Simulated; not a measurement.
`B[CH](C)[GeH3]` and `BC(C)[SiH2]S` differ in one atom or group.

PBE0-D4/def2-TZVP geometries, multiplicity 1. Each molecule was computed in one conformer, which needn't be the lowest.

Scalar relativity is left out up to krypton.

| property | `B[CH](C)[GeH3]` |
| --- | --- |
| HOMO energy (ωB97M-V/def2-TZVPP) / eV | -10.21 |
| LUMO energy (PBE/def2-TZVPP) / eV | -1.86 |
| HOMO–LUMO gap (PBE0/def2-TZVPP) / eV | 7.13 |
| HOMO–LUMO gap (PBE/def2-TZVPP) / eV | 5.03 |
| size of the dipole moment (PBE/def2-TZVPP) / D | 1.30 |
| size of the dipole moment (ωB97M-V/def2-TZVPP) / D | 1.18 |

Task: What does the change do to each property? (Estimate.)

Result: The calculation gave: 
| property | `BC(C)[SiH2]S` | shift |
| --- | --- | --- |
| HOMO energy (ωB97M-V/def2-TZVPP) / eV | -9.64 | 0.57 |
| LUMO energy (PBE/def2-TZVPP) / eV | -2.17 | -0.31 |
| HOMO–LUMO gap (PBE0/def2-TZVPP) / eV | 6.26 | -0.87 |
| HOMO–LUMO gap (PBE/def2-TZVPP) / eV | 4.12 | -0.91 |
| size of the dipole moment (PBE/def2-TZVPP) / D | 1.88 | 0.58 |
| size of the dipole moment (ωB97M-V/def2-TZVPP) / D | 1.83 | 0.65 |

With PBE0 the HOMO rises by 0.58 eV and the LUMO falls by 0.30 eV, so the gap narrows by about 0.88 eV. PBE moves the HOMO by 0.60 eV and ωB97M-V by 0.57 eV. Dipoles are sizes alone; their direction can turn.

Positive LUMOs are unbound, so they and the gaps depend on the basis.

Wall times of runs on species here (13 to 14 atoms): PBE0-D4/def2-TZVPP single point (2 runs), 2.8 to 3.6 s each; B97M-V/def2-TZVPP single point, 6.5 s; wB97M-V/def2-TZVPP single point (2 runs), 8.5 to 15 s each; PBE0-D4/def2-TZVP relaxation (2 runs), 38 to 43 s each; PBE0-D4/def2-TZVP vibrational analysis, 2.7 min. They ran on 4 threads of Arm Neoverse V1 (where recorded). Some hosts were shared with other jobs. The program was a development build.
